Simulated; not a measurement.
Species: Ta2+. Configuration: [Kr] 4d10 4f14 5s1.5 5p6 5d3 6s0.5 (fractional occupations, a model configuration).

Method: scalar-relativistic Kohn-Sham, r2SCAN, spin-polarised, spherical densities, finite nucleus; open shells are filled with parallel spins first (spin-orbit coupling, left out, can overturn this in heavy ions); meta-GGA in the generalised Kohn-Sham scheme; Fermi nuclear charge, rms radius 5.3507 fm; computed with a radial shooting solver on a logarithmic mesh with Libxc functionals.

Energy parts (hartree):
| part | energy |
|---|---|
| total | -15601.8632 |
| kinetic | 17137.4138 |
| electron-nucleus | -38480.1564 |
| Hartree | 6056.0097 |
| exchange-correlation | -315.1304 |

Orbitals (lengths in bohr, moments of r in powers of bohr):
orbital  occ.  eigenvalue (hartree)   <1/r>       <r^4>
1s up       1             -2479.001   85.40   6.214e-07
1s down     1             -2478.998   85.40   6.214e-07
2s up       1             -427.4438   19.97  0.00009391
2s down     1             -427.4347   19.97  0.00009391
2p up       3             -374.5977   18.15  0.00007338
2p down     3             -374.5903   18.15  0.00007338
3s up       1             -98.81257   7.404    0.003453
3s down     1             -98.81141   7.404    0.003453
3p up       3             -83.01896   6.845    0.003709
3p down     3             -83.01701   6.844    0.003708
3d up       5             -64.55615   6.462    0.002882
3d down     5             -64.55068   6.462    0.002882
4s up       1             -20.91086   3.130     0.08197
4s down     1             -20.90139   3.129     0.08192
4p up       3             -15.70739   2.849      0.1092
4p down     3             -15.69848   2.849      0.1089
4d up       5              -9.01181   2.529      0.1635
4d down     5              -9.00024   2.531      0.1623
4f up       7              -1.62548   2.002      0.6714
4f down     7              -1.60140   2.016      0.6108
5s up       1              -3.46456   1.208       2.756
5s down   0.5              -3.37286   1.217       2.666
5p up       3              -2.20329   1.017       5.382
5p down     3              -2.09469   1.030       5.103
5d up       3              -0.78054  0.6813       30.14
5d down     0              -0.64115  0.6891       32.35
6s up     0.5              -0.73531  0.4593       108.4

The highest occupied level is 6s up at -20.009 eV. The electron density at the nucleus is 1.394e+06 e/bohr^3 (large components only). The density falls to 0.001 e/bohr^3 at r = 3.88 bohr. Summed over all electrons, <r^2> = 43.20 bohr^2, which gives a Langevin (diamagnetic) susceptibility term of -34.2 x 10^-6 cm^3/mol.

Cost: the calculation behind this took 0.34 s (wall time) on one thread of Arm Neoverse N1. The host was shared with other jobs.
